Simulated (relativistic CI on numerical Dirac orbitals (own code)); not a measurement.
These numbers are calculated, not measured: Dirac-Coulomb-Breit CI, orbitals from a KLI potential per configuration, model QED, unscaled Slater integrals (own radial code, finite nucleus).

The strongest absorption lines from the ground level of an ion, among the configurations computed and to levels below about 7160 eV (vacuum wavelength in Å, gf): 1.8433 (5.9), 1.8481 (5.5), 1.8481 (7.3), 1.8545 (1.5), 1.8554 (1.6), 2.2215 (1.2), 2.2390 (1.6), 2.4403 (0.77).

(1) Which ion is it?
A. Ts88+
B. Ts90+
C. Ts92+
D. Lr76+

## Answers

(1) B. Ts90+ has 27 electrons and the ground level 3s2.3p6.3d9 2D_5/2; the strongest line goes to 3s2.3p6.3d8.4f 2D°_5/2. The pattern of lines fixes the number of electrons, and along that sequence the line energies rise steadily with the charge (about as its square where n changes within one kind of shell, about linearly where n is kept but much faster in heavy ions where fine structure, which grows about as Z⁴, sets the gap, and irregularly where shells cross), which fixes Z. Configurations outside the model, such as inner-shell arrays, can give stronger lines. At this charge energies of transitions that change n are usually good to better than 1 %, and those within a shell (Δn = 0) to a few per cent.

LS names give the leading component of a level, which can be under half, so a name can repeat, a term be missing and a line seem to break the LS rules.

The calculation behind this took 1.1 s (wall time) on one thread (processor not recorded).
